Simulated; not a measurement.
Mn(bpy)Br2 (C₁₀H₈Br₂MnN₂), relaxed as a sextet with UKS PBE-D4/def2-SVP, starting from the GFN2-xTB geometry. Force threshold 0.03 eV/Å.

Start:

```xyz
23

Mn   -0.635    0.587   -2.404
N     0.502   -0.843   -1.229
C     1.191   -1.872   -1.730
C     1.889   -2.768   -0.949
C     1.875   -2.592    0.432
C     1.168   -1.535    0.963
C     0.480   -0.659    0.116
C    -0.291    0.485    0.599
C    -0.405    0.817    1.953
C    -1.151    1.913    2.332
C    -1.780    2.673    1.350
C    -1.629    2.294    0.032
N    -0.909    1.235   -0.348
H     1.172   -1.970   -2.812
H     2.429   -3.581   -1.405
H     2.410   -3.271    1.078
H     1.149   -1.388    2.030
H     0.088    0.221    2.703
H    -1.244    2.176    3.375
H    -2.371    3.537    1.603
H    -2.100    2.857   -0.769
Br   -2.505   -0.310   -3.312
Br    0.667    1.994   -3.608
```

```csv
step,energy (eV),largest force component (eV/Å),SCF passes
1,-184824.2838,1.207,50
2,-184824.5445,0.235,30
3,-184824.5673,0.098,30
4,-184824.5698,0.074,26
5,-184824.5702,0.036,25
6,-184824.5703,0.008,25
7,-184824.5704,0.008,16
8,-184824.5723,0.100,26
9,-184824.5752,0.146,27
10,-184824.5796,0.180,26
11,-184824.5875,0.180,26
12,-184824.5964,0.148,26
13,-184824.6038,0.080,27
14,-184824.6044,0.098,28
15 (rejected),-184824.4659,0.842,29
16,-184824.6088,0.043,25
17,-184824.6092,0.019,25
```

Force components are those of the run's own axes.

End:

```xyz
23

Mn   -0.6257    0.5815   -2.3759
N     0.5936   -0.7798   -1.2125
C     1.2354   -1.8333   -1.7529
C     1.8318   -2.8274   -0.9715
C     1.7287   -2.7346    0.4265
C     1.0373   -1.6566    0.9881
C     0.4786   -0.6815    0.1390
C    -0.2764    0.4946    0.6259
C    -0.2596    0.9339    1.9641
C    -1.0053    2.0617    2.3210
C    -1.7371    2.7391    1.3315
C    -1.6911    2.2581    0.0195
N    -0.9960    1.1556   -0.3200
H     1.2468   -1.8779   -2.8539
H     2.3583   -3.6627   -1.4543
H     2.1704   -3.5068    1.0736
H     0.9133   -1.5827    2.0771
H     0.3485    0.4096    2.7138
H    -1.0034    2.4205    3.3610
H    -2.3291    3.6348    1.5670
H    -2.2096    2.7741   -0.8046
Br   -1.8234   -1.0493   -3.6511
Br    0.0139    2.7291   -3.2114
```

By distances, no bond broke or formed. The bond that changes most is Mn1–Br23, from 2.26 to 2.39 Å (atoms count from 1).

The force fell under the threshold at step 6, but the optimiser went on and released 0.039 eV more. No frequencies were taken in this run, so the end may be a saddle point.

It took 58 s on 2 threads of AMD EPYC 7R13 on a shared host and a share (18 GiB) of an NVIDIA H100 80GB HBM3.
